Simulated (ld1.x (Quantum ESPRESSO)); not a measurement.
## Varying the TM potential for neptunium

Base potential:

Np, norm-conserving Troullier–Martins (Kleinman–Bylander form), made with ld1.x (Quantum ESPRESSO) 7.5 (PBEsol, scalar-relativistic). Core [Xe] 4f14 5d10, reference 5f4 6s2 6p6 6d1 7s2 7p0. Waves: 6p (bound): rc 1.70 bohr; 6d (bound): rc 2.80 bohr; 5f (bound): rc 1.60 bohr; 6s (bound): rc 2.20 bohr. Local part: the s channel. Core correction: none.

Occupied shells without a wave of their own: 7s. They enter only through the test configuration that unscreens the potential.

All-electron outer shells of the reference configuration (PBEsol, scalar-relativistic, ld1.x):

```json
{"shell": "5p", "level (eV)": "-217.27", "outermost node (bohr)": "0.40", "outermost maximum (bohr)": "0.69"}
{"shell": "5d", "level (eV)": "-104.61", "outermost node (bohr)": "0.42", "outermost maximum (bohr)": "0.78"}
{"shell": "6s", "level (eV)": "-50.01", "outermost node (bohr)": "0.76", "outermost maximum (bohr)": "1.32"}
{"shell": "6p", "level (eV)": "-24.01", "outermost node (bohr)": "0.87", "outermost maximum (bohr)": "1.58"}
{"shell": "7s", "level (eV)": "-4.34", "outermost node (bohr)": "1.71", "outermost maximum (bohr)": "3.42"}
{"shell": "5f", "level (eV)": "-4.29", "outermost node (bohr)": "0.43", "outermost maximum (bohr)": "1.02"}
{"shell": "6d", "level (eV)": "-2.29", "outermost node (bohr)": "1.05", "outermost maximum (bohr)": "2.35"}
{"shell": "7p", "level (eV)": "-1.11", "outermost node (bohr)": "2.17", "outermost maximum (bohr)": "4.85"}
```

Cutoffs, loose and tight: the cutoffs (Ry, on a coarse ladder) from which the occupation-weighted sum of valence levels, in a spherical-Bessel basis at the reference potential, stays within 10 and 1 mRy of its value at 400 Ry. They do not see the model core or the augmentation charge, which bear on the density cutoff. Test errors are all-electron minus pseudo excitation energies from the reference, over the configurations 5f4 6s2 6p6 6d1 7s1 7p0; 5f4 6s2 6p6 6d1 7s0 7p0; 5f4 6s2 6p6 6d0 7s0 7p0; 5f3 6s2 6p6 6d1 7s2 7p0; 5f5 6s2 6p6 6d0 7s1 7p0; 5f4 6s2 6p6 6d2 7s0 7p0; 5f4 6s2 6p6 6d0 7s2 7p0. A dash means not determined; rows that change the core or the reference have their own tests. The largest error is taken over the tests solved by every variant that gives reliable tests at all: 5f4 6s2 6p6 6d0 7s0 7p0; 5f4 6s2 6p6 6d0 7s2 7p0; 5f4 6s2 6p6 6d1 7s0 7p0; 5f4 6s2 6p6 6d1 7s1 7p0; 5f4 6s2 6p6 6d2 7s0 7p0; 5f5 6s2 6p6 6d0 7s1 7p0.

Cutoffs are not given where the Bessel-basis levels miss the radial ones by over 6 mRy, ghosts where they miss by over 20 mRy; a channel whose overlap is not positive is not tested.

| change | outcome | cutoff, loose | cutoff, tight | bound ghosts | largest test error (meV) |
| --- | --- | --- | --- | --- | --- |
| base | generated, misses its reference levels by 9.77 eV | – | – | not determined | +17156 |
| wave 6s (bound): rc 2.20 bohr becomes 6s (bound): rc 1.50 bohr | generated | 100 Ry | 120 Ry | none | -320 |
| wave 6s (bound): rc 2.20 bohr becomes 6s (bound): rc 1.60 bohr | generated | 100 Ry | 120 Ry | none | -392 |
| wave 6s (bound): rc 2.20 bohr becomes 6s (bound): rc 1.88 bohr | generated, misses its reference levels by 0.36 eV | 100 Ry | 120 Ry | none | -1583 |
| wave 6s (bound): rc 2.20 bohr becomes 6s (bound): rc 2.16 bohr | generated, misses its reference levels by 10.17 eV | – | – | not determined | no test is counted, since the test run did not reproduce the reference configuration |
| wave 6s (bound): rc 2.20 bohr becomes 6s (bound): rc 2.58 bohr | failed: the pseudo-atom did not reach self-consistency | – | – | – | – |
| wave 6s (bound): rc 2.20 bohr becomes 6s (bound): rc 2.80 bohr | failed: the pseudo-atom did not reach self-consistency | – | – | – | – |
| wave 6s (bound): rc 2.20 bohr becomes 6s (bound): rc 3.14 bohr | generated, misses its reference levels by 5.04 eV | – | – | not determined | -11407 |
| wave 6s (bound): rc 2.20 bohr becomes 6s (bound): rc 3.28 bohr | failed: the pseudo-atom did not reach self-consistency | – | – | – | – |

What comes out with this change to the base: wave 6s (bound): rc 2.20 bohr becomes 6s (bound): rc 2.40 bohr?

outcome: failed: run_pseudo: Errors in PS-KS equation. Cause: the pseudo-atom solver did not find the valence states with the expected number of nodes, which is the usual sign of a ghost state.

Reading the sweep of the s radius (base included, trends over the rows without a ghost): The generation fails at 2.4, 2.58, 2.8, 3.28 bohr.

Cost: 10 timed runs behind this (4 unconverged or failed) lasted 1.2 to 12 s of wall time each (median 6.5 s), on one thread (processor not recorded).
